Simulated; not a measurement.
A set of 12 reactions (substitution), with CCSD(T)/CBS values in kJ/mol:

```
                                                                    reaction     ΔE
    `C[CH]1[GeH2][B]1F` + `C=NC(=N)O` → `C=N/C(O)=N\C` + `F[B]1[CH2][GeH2]1`   30.3
                                 `CCOCC` + `CCC(=O)O` → `CCOC(=O)CC` + `CCO`    0.2
                                            `CC(=O)I` + NH₃ → `CC(N)=O` + HI  -27.5
  `CC1(F)C=C1[SiH3]` + `[OH][SnH2][Br]` → `C[O][SnH2][Br]` + `FC1C=C1[SiH3]`   74.0
                                `[SiH3]C(Cl)Br` + H–F → `FC([SiH3])Cl` + HBr   38.4
                                   `CC[SiH](O)O` + NH₃ → `NC[SiH](O)O` + CH₄   37.6
                         `F[CH2][GeH2][Cl]` + H₂S → `S[CH2][GeH2][Cl]` + H–F  -68.3
`C[O][Al]1[CH2][NH]1` + `CB(O)[SeH]` → `COB(C)[SeH]` + `[OH][Al]1[CH2][NH]1`  -17.1
                                       `BOC=C` + `C=CCO` → `C=CCOC=C` + `BO`  -18.3
                                                 `BCBF` + NH₃ → `NCBF` + BH₃  113.9
                                               `OCCCO` + H–F → `OCCCF` + H₂O   -7.4
                      `CC(F)([SiH3])[SiH3]` + HBr → `CC(F)([SiH3])Br` + SiH₄   20.9
```

Computed with an electronic-structure code on PBE0-D4/def2-TZVP structures; ΔE is electronic, products minus reactants. CCSD(T)/CBS adds triple-zeta CCSD(T) − MP2 to the extrapolated MP2 energy (def2 sets, frozen cores). This one scheme is used for every species. Functionals use def2-TZVPP. B3LYP here is the variant with VWN-RPA as its local correlation; programs differ in this. Elements past krypton have def2 core potentials. For Br, Ge, I, Se, Sn outer-core shells are correlated without core-valence functions, which leaves a few kJ/mol of doubt a bond. Scalar relativity is left out up to krypton. One conformer a species, not always the lowest.

Problem. Give the mean, mean absolute and largest difference (level minus CCSD(T)/CBS, kJ/mol) for: PBE0-D4, ωB97M-V, B2PLYP, r2SCAN, PBE0, B3LYP, HF/def2-TZVPP, MP2/def2-TZVPP, CCSD/def2-TZVPP, MP2/def2-QZVPP, SCS-MP2/def2-QZVPP, HF/CBS(def2), MP2/CBS(def2), CCSD/CBS(def2). (An estimate is asked.)

Solution. The calculation gave: 
```json
{"level": "PBE0-D4", "mean": "-1.0", "mean absolute": "4.2", "largest": "-11.7"}
{"level": "ωB97M-V", "mean": "-1.8", "mean absolute": "5.5", "largest": "-16.5"}
{"level": "B2PLYP", "mean": "-1.2", "mean absolute": "5.3", "largest": "16.6"}
{"level": "r2SCAN", "mean": "-1.0", "mean absolute": "5.8", "largest": "-20.2"}
{"level": "PBE0", "mean": "-1.1", "mean absolute": "5.7", "largest": "-16.6"}
{"level": "B3LYP", "mean": "-1.9", "mean absolute": "9.3", "largest": "28.7"}
{"level": "HF/def2-TZVPP", "mean": "-5.0", "mean absolute": "14.3", "largest": "-36.6"}
{"level": "MP2/def2-TZVPP", "mean": "0.8", "mean absolute": "3.4", "largest": "9.0"}
{"level": "CCSD/def2-TZVPP", "mean": "-1.1", "mean absolute": "4.2", "largest": "-13.4"}
{"level": "MP2/def2-QZVPP", "mean": "1.2", "mean absolute": "4.5", "largest": "12.6"}
{"level": "SCS-MP2/def2-QZVPP", "mean": "0.0", "mean absolute": "1.4", "largest": "-3.8"}
{"level": "HF/CBS(def2)", "mean": "-4.8", "mean absolute": "14.3", "largest": "-35.6"}
{"level": "MP2/CBS(def2)", "mean": "1.5", "mean absolute": "5.3", "largest": "15.3"}
{"level": "CCSD/CBS(def2)", "mean": "-0.5", "mean absolute": "2.2", "largest": "-7.8"}
```

The largest T1 diagnostic in the set is 0.015, for `C=NC(=N)O` (customary mark 0.02).

CCSD(T)/CBS is a level of theory with its own doubt, and the functionals carry their triple-zeta basis error, so these figures describe this set and don't rank the functionals.

Wall-clock times of runs on species here (2 to 17 atoms): PBE0-D4/def2-TZVPP single point (43 runs), 0.15 to 8.5 s each on 2 to 4 threads, plus one NVIDIA H100 GPU for one of the runs; CCSD(T)/def2-QZVPP single point (10 runs), 0.75 to 37 s each on 2 threads; wB97M-V/def2-TZVPP single point (43 runs), 0.55 to 25 s each on 2 to 4 threads, plus one NVIDIA H100 GPU for one of the runs; MP2/def2-QZVPP single point (33 runs), 4.8 to 43 s each on 2 to 4 threads, plus one NVIDIA H100 GPU for 2 of the runs; CCSD(T)/def2-TZVPP single point (43 runs), 0.25 s to 12 min each on 2 to 4 threads, plus one NVIDIA H100 GPU for 2 of the runs; PBE0-D4/def2-TZVP vibrational analysis (32 runs), 0.8 s to 3.3 min each on 2 to 4 threads. They ran on various AMD EPYC, Arm Neoverse and Intel Xeon processors (where recorded). Some hosts and some GPUs were shared, and the program was a development build.
